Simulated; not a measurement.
Kinetic energies: the exact non-interacting value of the Kohn-Sham orbitals and orbital-free approximations, as 100 (|E| - |E exact|)/|E exact|, negative where the magnitude is too small. Species: Am2+ [Rn] 5f7; K [Ar] 4s1; Tl+ [Hg]; Cm+ [Rn] 5f7 7s2; Au+ [Xe] 4f14 5d10. Method: non-relativistic Kohn-Sham, exchange-only B88, spin-polarised, spherical densities, point nucleus; computed with a radial shooting solver on a logarithmic mesh with Libxc functionals. Every spin shell is full or empty, so the densities are truly spherical. Functionals are evaluated on that one density, not self-consistently.

functional	Am2+	K	Tl+	Cm+	Au+
exact (hartree)	27695.6	599.148	18961.8	28392.7	17865.4
Thomas-Fermi	-4.35	-6.99	-4.60	-4.34	-4.65
von Weizsacker	-66.59	-42.50	-64.75	-66.71	-64.45
TF + vW	+29.06	+50.50	+30.65	+28.95	+30.91
TF + vW/9	-0.64	-0.60	-0.68	-0.64	-0.70
TF + vW/5	+2.33	+4.51	+2.45	+2.32	+2.46
LC94	+0.04	+0.12	+0.02	+0.04	+0.01
APBEK	+0.06	+0.24	+0.05	+0.06	+0.04
revAPBEK	+0.19	+0.56	+0.18	+0.18	+0.17
Perdew 92	-0.63	-0.59	-0.67	-0.63	-0.69
Thakkar	-0.81	-0.15	-0.78	-0.81	-0.79
LKT	+14.93	+28.48	+15.83	+14.87	+15.98
PG1	+11.62	+22.91	+12.34	+11.57	+12.45
DePristo-Kress	-0.19	+0.05	-0.20	-0.19	-0.21

Run times: 5 timed runs behind this took 0.21 to 0.49 s of wall time each (median 0.42 s), on one thread (processor not recorded).
